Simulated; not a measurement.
Nudged elastic band run: H$_{7}$N$_{3}$Si

Input file:

```yaml
crystal:
  periodic: [false, false, false]
  atoms:
    - { symbol: Si, position_ang: [0.046843, -0.022391, 0.231558] }
    - { symbol: H, position_ang: [-0.215459, -0.251569, 1.68728] }
    - { symbol: "N", position_ang: [1.770173, 0.175204, 0.163352] }
    - { symbol: H, position_ang: [2.362678, -0.329633, 0.814782] }
    - { symbol: H, position_ang: [2.245711, 0.328775, -0.721102] }
    - { symbol: "N", position_ang: [-0.569389, 1.381488, -0.566651] }
    - { symbol: H, position_ang: [-1.561915, 1.455197, -0.765292] }
    - { symbol: H, position_ang: [-0.155023, 2.289425, -0.382602] }
    - { symbol: "N", position_ang: [-0.782226, -1.339415, -0.537704] }
    - { symbol: H, position_ang: [-0.837381, -2.241352, -0.075435] }
    - { symbol: H, position_ang: [-0.769313, -1.445729, -1.547885] }
basis:
  gaussian: { orbitals: def2-SVP }
hamiltonian:
  xc: b3lyp
neb:
  order_check: false
  images: 7
  f_tol: 0.05
  max_iterations: 60
  final_atoms:
    - { symbol: Si, position_ang: [-1.13895613, 0.04338949, 0.49372523] }
    - { symbol: H, position_ang: [1.98273862, 0.04061896, 1.63566126] }
    - { symbol: "N", position_ang: [2.26853049, -0.00260234, 0.65467689] }
    - { symbol: H, position_ang: [1.82515461, -0.84384105, 0.28039589] }
    - { symbol: H, position_ang: [1.78482355, 0.77361147, 0.19862855] }
    - { symbol: "N", position_ang: [-0.83243364, 1.33245456, -0.63407648] }
    - { symbol: H, position_ang: [-0.64887512, 1.25677304, -1.63320327] }
    - { symbol: H, position_ang: [-0.8965149, 2.30281911, -0.341378] }
    - { symbol: "N", position_ang: [-0.95028452, -1.32196734, -0.5652012] }
    - { symbol: H, position_ang: [-1.09769706, -2.26669418, -0.22277006] }
    - { symbol: H, position_ang: [-0.7617869, -1.31456172, -1.56615781] }
  initial_path:
    images:
      - { positions_ang: [[0.046843, -0.022391, 0.231558], [-0.215459, -0.251569, 1.68728], [1.770173, 0.175204, 0.163352], [2.362678, -0.329633, 0.814782], [2.245711, 0.328775, -0.721102], [-0.569389, 1.381488, -0.566651], [-1.561915, 1.455197, -0.765292], [-0.155023, 2.289425, -0.382602], [-0.782226, -1.339415, -0.537704], [-0.837381, -2.241352, -0.075435], [-0.769313, -1.445729, -1.547885]] }
      - { positions_ang: [[0.03495396, -0.01756674, 0.17349903], [0.04149198, -0.1927897, 1.62707722], [1.81498126, 0.13246781, 0.2540491], [2.38583498, -0.47411518, 0.69497232], [2.29546057, 0.47861455, -0.44869677], [-0.643549, 1.40703756, -0.57271793], [-1.64252848, 1.44762674, -0.79376163], [-0.20427218, 2.31932752, -0.44860729], [-0.79769357, -1.37610299, -0.56094161], [-0.9724533, -2.2098604, -0.04782814], [-0.77752722, -1.51463918, -1.57674331]] }
      - { positions_ang: [[0.02306491, -0.01274248, 0.11544006], [0.29844295, -0.13401041, 1.56687444], [1.85978952, 0.08973161, 0.3447462], [2.40899197, -0.61859736, 0.57516265], [2.34521014, 0.62845411, -0.17629153], [-0.71770899, 1.43258712, -0.57878485], [-1.72314197, 1.44005649, -0.82223126], [-0.25352135, 2.34923004, -0.51461258], [-0.81316114, -1.41279098, -0.58417921], [-1.10752561, -2.17836879, -0.02022129], [-0.78574144, -1.58354936, -1.60560163]] }
      - { positions_ang: [[0.01117587, -0.00791822, 0.05738109], [0.55539393, -0.07523111, 1.50667166], [1.90459778, 0.04699542, 0.43544331], [2.43214895, -0.76307954, 0.45535297], [2.39495971, 0.77829366, 0.0961137], [-0.79186899, 1.45813668, -0.58485178], [-1.80375545, 1.43248623, -0.85070089], [-0.30277053, 2.37913256, -0.58061787], [-0.82862871, -1.44947897, -0.60741682], [-1.24259791, -2.14687719, 0.00738557], [-0.79395566, -1.65245954, -1.63445994]] }
      - { positions_ang: [[-0.00071317, -0.00309396, -0.00067787], [0.8123449, -0.01645181, 1.44646888], [1.94940604, 0.00425922, 0.52614041], [2.45530593, -0.90756171, 0.33554329], [2.44470928, 0.92813322, 0.36851894], [-0.86602898, 1.48368625, -0.5909187], [-1.88436893, 1.42491598, -0.87917052], [-0.3520197, 2.40903508, -0.64662316], [-0.84409628, -1.48616696, -0.63065443], [-1.37767021, -2.11538558, 0.03499242], [-0.80216987, -1.72136972, -1.66331826]] }
      - { positions_ang: [[-0.28527391, 0.0085269, 0.1229229], [1.10494333, -0.00218412, 1.49376698], [2.02918715, 0.00254383, 0.55827453], [2.2977681, -0.89163155, 0.32175644], [2.27973785, 0.88950278, 0.32604634], [-0.85763015, 1.44587832, -0.60170815], [-1.57549548, 1.38288024, -1.06767871], [-0.4881435, 2.38248109, -0.57031187], [-0.87064334, -1.44511706, -0.61429112], [-1.30767692, -2.15321273, -0.0294482], [-0.79207413, -1.61966772, -1.63902814]] }
      - { positions_ang: [[-0.56983465, 0.02014777, 0.24652368], [1.39754176, 0.01208357, 1.54106507], [2.10896826, 0.00082844, 0.59040865], [2.14023027, -0.87570138, 0.30796959], [2.11476641, 0.85087234, 0.28357375], [-0.84923131, 1.4080704, -0.61249759], [-1.26662202, 1.34084451, -1.2561869], [-0.6242673, 2.3559271, -0.49400058], [-0.8971904, -1.40406715, -0.59792782], [-1.23768364, -2.19103988, -0.09388882], [-0.78197839, -1.51796572, -1.61473803]] }
      - { positions_ang: [[-0.85439539, 0.03176863, 0.37012445], [1.69014019, 0.02635126, 1.58836317], [2.18874938, -0.00088695, 0.62254277], [1.98269244, -0.85977121, 0.29418274], [1.94979498, 0.8122419, 0.24110115], [-0.84083247, 1.37026248, -0.62328703], [-0.95774857, 1.29880877, -1.44469509], [-0.7603911, 2.3293731, -0.41768929], [-0.92373746, -1.36301724, -0.58156451], [-1.16769035, -2.22886703, -0.15832944], [-0.77188264, -1.41626372, -1.59044792]] }
      - { positions_ang: [[-1.13895613, 0.04338949, 0.49372523], [1.98273862, 0.04061896, 1.63566126], [2.26853049, -0.00260234, 0.65467689], [1.82515461, -0.84384105, 0.28039589], [1.78482355, 0.77361147, 0.19862855], [-0.83243364, 1.33245456, -0.63407648], [-0.64887512, 1.25677304, -1.63320327], [-0.8965149, 2.30281911, -0.341378], [-0.95028452, -1.32196734, -0.5652012], [-1.09769706, -2.26669418, -0.22277006], [-0.7617869, -1.31456172, -1.56615781]] }
```

Run as:

```bash
$ dft run input.yaml --threads 2 --pin off --max-ram 3072MiB --backend cpu --events-out ev --progress --plain --runs-dir out
```

Output, in part (warnings, iteration lines, the closing report on the highest movable image, with atoms numbered from 0):

```
NEB end point (image 0): max|allowed force component| = 2.050e-2 eV/Å (the criterion of neb.relax_end_points is 1.000e-2)
NEB end point (image 8): max|allowed force component| = 2.302e-2 eV/Å (the criterion of neb.relax_end_points is 1.000e-2)
NEB iter   1: max|band force component| = 2.187e1 eV/Å  barrier→ = 6.4711 eV  barrier← = 4.9533 eV  Δτ_max = 0.1949 Å  (231 SCF iters)
NEB iter   2: max|band force component| = 3.686e0 eV/Å  barrier→ = 3.3416 eV  barrier← = 1.8238 eV  Δτ_max = 0.2000 Å  (203 SCF iters)
NEB iter   3: max|band force component| = 2.797e0 eV/Å  barrier→ = 3.2546 eV  barrier← = 1.7368 eV  Δτ_max = 0.2000 Å  (192 SCF iters)
NEB iter   4: max|band force component| = 4.081e0 eV/Å  barrier→ = 3.4148 eV  barrier← = 1.8970 eV  Δτ_max = 0.1003 Å  (194 SCF iters)
NEB iter   5: max|band force component| = 1.592e0 eV/Å  barrier→ = 3.2763 eV  barrier← = 1.7585 eV  Δτ_max = 0.2000 Å  (185 SCF iters)
NEB iter   6: max|band force component| = 8.521e-1 eV/Å  barrier→ = 3.2905 eV  barrier← = 1.7727 eV  Δτ_max = 0.2000 Å  (190 SCF iters)
NEB iter   7: max|band force component| = 1.151e0 eV/Å  barrier→ = 3.1804 eV  barrier← = 1.6626 eV  CI = image 4  Δτ_max = 0.2000 Å  (183 SCF iters)
NEB iter   8: max|band force component| = 4.087e-1 eV/Å  barrier→ = 3.2678 eV  barrier← = 1.7500 eV  CI = image 4  Δτ_max = 0.1974 Å  (181 SCF iters)
NEB iter   9: max|band force component| = 3.200e-1 eV/Å  barrier→ = 3.2325 eV  barrier← = 1.7147 eV  CI = image 4  Δτ_max = 0.2000 Å  (180 SCF iters)
NEB iter  10: max|band force component| = 1.408e0 eV/Å  barrier→ = 3.2293 eV  barrier← = 1.7115 eV  CI = image 4  Δτ_max = 0.0972 Å  (183 SCF iters)
NEB iter  11: max|band force component| = 4.358e-1 eV/Å  barrier→ = 3.2286 eV  barrier← = 1.7108 eV  CI = image 4  Δτ_max = 0.2000 Å  (178 SCF iters)
NEB iter  12: max|band force component| = 2.589e-1 eV/Å  barrier→ = 3.2280 eV  barrier← = 1.7102 eV  CI = image 4  Δτ_max = 0.0763 Å  (175 SCF iters)
NEB iter  13: max|band force component| = 1.352e-1 eV/Å  barrier→ = 3.2280 eV  barrier← = 1.7102 eV  CI = image 4  Δτ_max = 0.0796 Å  (159 SCF iters)
NEB iter  14: max|band force component| = 1.655e-1 eV/Å  barrier→ = 3.2279 eV  barrier← = 1.7101 eV  CI = image 4  Δτ_max = 0.0395 Å  (165 SCF iters)
NEB iter  15: max|band force component| = 7.033e-2 eV/Å  barrier→ = 3.2279 eV  barrier← = 1.7101 eV  CI = image 4  Δτ_max = 0.0397 Å  (158 SCF iters)
NEB iter  16: max|band force component| = 1.188e-1 eV/Å  barrier→ = 3.2278 eV  barrier← = 1.7100 eV  CI = image 4  Δτ_max = 0.0200 Å  (160 SCF iters)
NEB iter  17: max|band force component| = 9.764e-2 eV/Å  barrier→ = 3.2277 eV  barrier← = 1.7099 eV  CI = image 4  Δτ_max = 0.0203 Å  (163 SCF iters)
NEB iter  18: max|band force component| = 1.678e-2 eV/Å  barrier→ = 3.2274 eV  barrier← = 1.7096 eV  CI = image 4  Δτ_max = 0.0000 Å  (349 SCF iters)
Total energy: -12455.45260985 eV, -457.7294408029 hartree
Atom 0 at    -0.261623     0.069049     0.373176 Å, force     0.001359     0.016836    -0.002144 eV/Å
Atom 1 at     0.896363    -0.009568     1.520453 Å, force     0.001667    -0.002587     0.002212 eV/Å
Atom 2 at     1.687958    -0.044061     0.359634 Å, force    -0.006531    -0.008692    -0.000458 eV/Å
Atom 3 at     2.180354    -0.901615     0.091460 Å, force     0.002813     0.002397    -0.005840 eV/Å
Atom 4 at     2.258822     0.785700     0.173944 Å, force     0.000079     0.001210     0.004925 eV/Å
Atom 5 at    -0.606080     1.421150    -0.692458 Å, force    -0.003715    -0.004365     0.001701 eV/Å
Atom 6 at    -1.417716     1.311116    -1.297936 Å, force     0.001628    -0.000157    -0.000647 eV/Å
Atom 7 at    -0.618201     2.353401    -0.286478 Å, force     0.000807    -0.001035    -0.001520 eV/Å
Atom 8 at    -0.851837    -1.321950    -0.480649 Å, force    -0.000075    -0.004071     0.000992 eV/Å
Atom 9 at    -1.072540    -2.182149     0.007204 Å, force     0.000840    -0.000013     0.000120 eV/Å
Atom 10 at    -0.660801    -1.481073    -1.468048 Å, force     0.001127     0.000476     0.000659 eV/Å
Dipole moment:     0.174950    -0.081285    -0.243084 e Å
```

The forces met the threshold. The profile has 2 maxima (images 4, 7) with wells between them (image 6): this band takes more than one step, which may be the mechanism or a detour left from its start path. Neighbouring images differ by up to 2.2 eV, so the band resolves the path poorly. A vibrational analysis at the climbing image gives 3 clearly imaginary modes (1500i, 142i, 74i cm⁻¹): a point of higher order. A lower path may pass nearby, or the ends, which weren't checked, may share the extra mode. The orbitals stay closed-shell, which can raise the energy where a bond breaks towards radicals; this wasn't checked here.

Final band (atoms are numbered from 1 in the order of the input):

```
image  path coordinate (Å)  energy (kcal/mol)  Si1–H2 (Å)  Si1–N3 (Å)  H2–N3 (Å)
    0                 0.00                0.0        1.50        1.74       2.54
    1                 0.74                1.4        1.50        1.73       2.59
    2                 1.49                3.8        1.50        1.74       2.66
    3                 2.23               24.2        1.49        1.74       2.19
    4                 2.97               74.4        1.63        1.95       1.41
    5                 3.65               43.7        2.26        2.21       1.03
    6                 4.33               36.3        2.78        2.29       1.02
    7                 5.00               37.3        2.74        3.02       1.02
    8                 5.68               35.0        3.32        3.41       1.02
```

Time of the run: 4 min on 2 threads of Arm Neoverse V1, with other jobs on the host, peak memory 0.19 GiB.
